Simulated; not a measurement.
Reactions of FH2IOSi, SMILES `O[SiH](F)I`.

Computed with an electronic-structure code on PBE0-D4/def2-TZVP structures; ΔE is electronic, products minus reactants. CCSD(T)/CBS adds triple-zeta CCSD(T) − MP2 to the extrapolated MP2 energy (def2 sets, frozen cores). This one scheme is used for every species. DFT in def2-TZVPP. Elements past krypton have def2 core potentials. For Ge, I, Se, Te outer-core shells are correlated without core-valence functions, which leaves a few kJ/mol of doubt a bond. Scalar relativity is left out up to krypton. Each species was taken in one conformer, which may not be the lowest. Close contacts that the SMILES don't draw, and that count in the energies: I···B 2.62 Å in `B[SiH](F)I`.

```csv
reaction,HF/CBS(def2) (eV),CCSD/CBS(def2) (eV),B2PLYP (eV),CCSD(T)/CBS(def2) (eV)
`O[SiH](F)I` + `O[SiH2][O][GeH2][OH]` → `F[SiH2]I` + `[OH][GeH2][O][SiH](O)O`,-0.12,-0.15,-0.12,-0.15
`O[SiH](F)I` + CH₃SH → `CS[SiH](O)F` + HI,0.30,0.25,0.23,0.24
`O[SiH](F)I` + `CC[Te]C` → `C[Te][SiH](O)F` + `CCI`,0.45,0.43,0.41,0.42
`O[SiH](F)I` + `C[SeH]` → `C[Se][SiH](O)F` + HI,0.31,0.24,0.24,0.22
`O[SiH](F)I` + `F[SiH3]` → `O[SiH](I)[SiH2]F` + H–F,2.01,1.69,1.77,1.65
`O[SiH](F)I` + `C=C` → `C=C[SiH](O)I` + H–F,1.72,1.46,1.53,1.42
`O[SiH](F)I` + BH₃ → `B[SiH](F)I` + H₂O,1.86,1.31,1.31,1.21
`O[SiH](F)I` + H₂ → `O[SiH2]I` + H–F,1.35,1.33,1.38,1.34
`O[SiH](F)I` + `N[SiH](O)F` → `O[Si@@H](F)N[Si@@H](O)F` + HI,-0.02,0.03,0.03,0.04
`O[SiH](F)I` + H₂O → `O[SiH](O)F` + HI,-0.53,-0.33,-0.40,-0.30
```

Largest T1 diagnostic: 0.012, for `O[SiH2][O][GeH2][OH]`.

Wall-clock times of runs on species here (2 to 12 atoms): PBE0-D4/def2-TZVPP single point (25 runs), 0.05 to 14 s each on 2 to 4 threads, plus one NVIDIA H100 GPU for 2 of the runs; PBE0-D4/def2-TZVP vibrational analysis (18 runs), 0.15 s to 2.5 min each on 2 to 4 threads. They ran on various AMD EPYC, Arm Neoverse and Intel Xeon processors (where recorded). Some hosts and some GPUs were shared, so the times are rough. The program was a development build.
